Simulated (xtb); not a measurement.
xtb input (GFN2-xTB) for BaF2 run as a triplet (`--uhf 2`). This is an excited state: the ground state is a closed-shell singlet, and the geometry and frequencies below are not the ground state's.

```bash
xtb mol.xyz --gfn 2 --ohess tight --chrg 0 --uhf 2
```
mol.xyz:
```
3

Ba     0.01005480     0.00663831    -0.02739814
F     -0.26666385     1.54493345    -1.39897514
F      0.26902104    -1.53606550     1.39093755
```

Output:

```
           -------------------------------------------------
          |                Calculation Setup                |
           -------------------------------------------------

           -------------------------------------------------
          |                 G F N 2 - x T B                 |
           -------------------------------------------------

        Reference                      10.1021/acs.jctc.8b01176
      * Hamiltonian:
        H0-scaling (s, p, d)           1.850000    2.230000    2.230000
        zeta-weighting                 0.500000
      * Dispersion:
        s8                             2.700000
        a1                             0.520000
        a2                             5.000000
        s9                             5.000000
      * Repulsion:
        kExp                           1.500000    1.000000
        rExp                           1.000000
      * Coulomb:
        alpha                          2.000000
        third order                    shell-resolved
        anisotropic                    true
        a3                             3.000000
        a5                             4.000000
        cn-shift                       1.200000
        cn-exp                         4.000000
        max-rad                        5.000000

          ...................................................
          :                      SETUP                      :
          :.................................................:
          :  # basis functions                  18          :
          :  # atomic orbitals                  17          :
          :  # shells                            7          :
          :  # electrons                        16          :
          :  max. iterations                   250          :
          :  Hamiltonian                  GFN2-xTB          :
          :  restarted?                      false          :
          :  GBSA solvation                  false          :
          :  PC potential                    false          :
          :  electronic temp.          300.0000000     K    :
          :  accuracy                    1.0000000          :
          :  -> integral cutoff          0.2500000E+02      :
          :  -> integral neglect         0.1000000E-07      :
          :  -> SCF convergence          0.1000000E-05 Eh   :
          :  -> wf. convergence          0.1000000E-03 e    :
          :  Broyden damping             0.4000000          :
          :  net charge                          0          :
          :  unpaired electrons                  2          :
          ...................................................

 iter      E             dE          RMSdq      gap      omega  full diag
   1     -4.7034073 -0.470341E+01  0.110E+02    0.80       0.0  T
   2     -9.7116981 -0.500829E+01  0.243E+01    6.39       1.0  T
   3     -9.7701243 -0.584262E-01  0.265E+01    7.17       1.0  T
   4     -9.7968647 -0.267403E-01  0.251E+01    6.88       1.0  T
   5     -9.7977333 -0.868612E-03  0.227E+01    6.53       1.0  T
   6     -9.8234555 -0.257222E-01  0.225E+01    6.47       1.0  T
[...]
                xx          xy          yy          xz          yz          zz
 q only:        3.345       0.992      -2.186      -0.898       5.164      -1.159
  q+dip:        3.341       0.990      -2.183      -0.897       5.158      -1.158
   full:        4.163       1.234      -2.720      -1.118       6.427      -1.442

           -------------------------------------------------
          |                Geometry Summary                 |
           -------------------------------------------------

      molecular mass/u    :      175.3236980
   center of mass at/Å    :        0.0047832       0.0045989      -0.0125589
  moments of inertia/u·Å² :        0.1910765E-03   0.1621527E+03   0.1621529E+03
rotational constants/cm⁻¹ :        0.8822452E+05   0.1039615E+00   0.1039614E+00

 * 2 selected distances

     #   Z          #   Z                                           value/Å
     1  56 Ba       2   9 F                                       2.0658121 (max)
     1  56 Ba       3   9 F                                       2.0657935 (min)

 * 1 distinct bonds (by element types)

   Z      Z             #   av. dist./Å        max./Å        min./Å
   9 F   56 Ba          2     2.0658028     2.0658121     2.0657935

           -------------------------------------------------
          |               Frequency Printout                |
           -------------------------------------------------
 vibrational frequencies (cm⁻¹)
eigval :        0.00     0.00     0.00     0.00     0.00    37.91
eigval :       37.91   269.46   295.89
 reduced masses (amu)
   1: 19.00   2: 19.00   3:111.68   4:111.68   5:111.68   6: 44.64   7: 44.64   8: 19.00
   9: 44.64
 IR intensities (km·mol⁻¹)
   1:  0.00   2:  0.00   3:  0.00   4:  0.00   5:  0.00   6:  6.33   7:  6.34   8:  0.00
   9:  0.94
 Raman intensities (Ä⁴*amu⁻¹)
   1:  0.00   2:  0.00   3:  0.00   4:  0.00   5:  0.00   6:  0.00   7:  0.00   8:  0.00
   9:  0.00
 output can be read by thermo (or use thermo option).
 writing <g98.out> molden fake output.
 recommended (thermochemical) frequency scaling factor: 1.0
           -------------------------------------------------
          |             Thermodynamic Functions             |
           -------------------------------------------------

din symmetry found (for desy threshold:  0.10E+00) used in thermo

          ...................................................
          :                      SETUP                      :
          :.................................................:
          :  # frequencies                           4      :
          :  # imaginary freq.                       0      :
          :  linear?                              true      :
          :  only rotor calc.                    false      :
          :  symmetry                              din      :
          :  rotational number                       2      :
          :  scaling factor                  1.0000000      :
          :  rotor cutoff                   50.0000000 cm⁻¹ :
          :  imag. cutoff                  -20.0000000 cm⁻¹ :
          :.................................................:

    mode    ω/cm⁻¹     T·S(HO)/kcal·mol⁻¹    T·S(FR)/kcal·mol⁻¹   T·S(vib)
Note: The following floating-point exceptions are signalling: IEEE_UNDERFLOW_FLAG IEEE_DENORMAL
normal termination of xtb
   ------------------------------------------------------------------------
       1     37.91    -1.59977 ( 24.83%)    -1.13737 ( 75.17%)    -1.25218
       2     37.91    -1.59969 ( 24.84%)    -1.13733 ( 75.16%)    -1.25218
       3    269.46    -0.47695 ( 99.88%)    -0.55739 (  0.12%)    -0.47704
       4    295.89    -0.42934 ( 99.92%)    -0.52968 (  0.08%)    -0.42942
   ------------------------------------------------------------------------

   temp. (K)  partition function   enthalpy   heat capacity  entropy
                                   cal/mol     cal/K/mol   cal/K/mol   J/K/mol
 298.15  VIB   64.7                 1635.318      5.887     11.440
         ROT   997.                  592.502      1.987     15.708
         INT  0.645E+05             2227.820      7.875     27.148
         TR   0.225E+28             1481.254      4.968     41.373
         TOT                        3709.0738    12.8429    68.5212   286.6928

       T/K    H(0)-H(T)+PV         H(T)/Eh          T*S/Eh         G(T)/Eh
   ------------------------------------------------------------------------
    298.15    0.591079E-02    0.737147E-02    0.325566E-01   -0.251852E-01
   ------------------------------------------------------------------------

         :::::::::::::::::::::::::::::::::::::::::::::::::::::
         ::                  THERMODYNAMIC                  ::
         :::::::::::::::::::::::::::::::::::::::::::::::::::::
         :: total free energy          -9.978027653517 Eh   ::
         ::.................................................::
         :: total energy               -9.952842480510 Eh   ::
         :: zero point energy           0.001460684708 Eh   ::
         :: G(RRHO) w/o ZPVE           -0.026645857715 Eh   ::
         :: G(RRHO) contrib.           -0.025185173007 Eh   ::
         :::::::::::::::::::::::::::::::::::::::::::::::::::::

optimized geometry written to: xtbopt.xyz

           -------------------------------------------------
          | TOTAL ENERGY               -9.952842480510 Eh   |
          | TOTAL ENTHALPY             -9.945471010505 Eh   |
          | TOTAL FREE ENERGY          -9.978027653517 Eh   |
          | GRADIENT NORM               0.000010445295 Eh/α |
          | HOMO-LUMO GAP               5.192442930212 eV   |
           -------------------------------------------------

------------------------------------------------------------------------
------------------------------------------------------------------------
 total:
 SCF:
 ANC optimizer:
 analytical hessian:
```
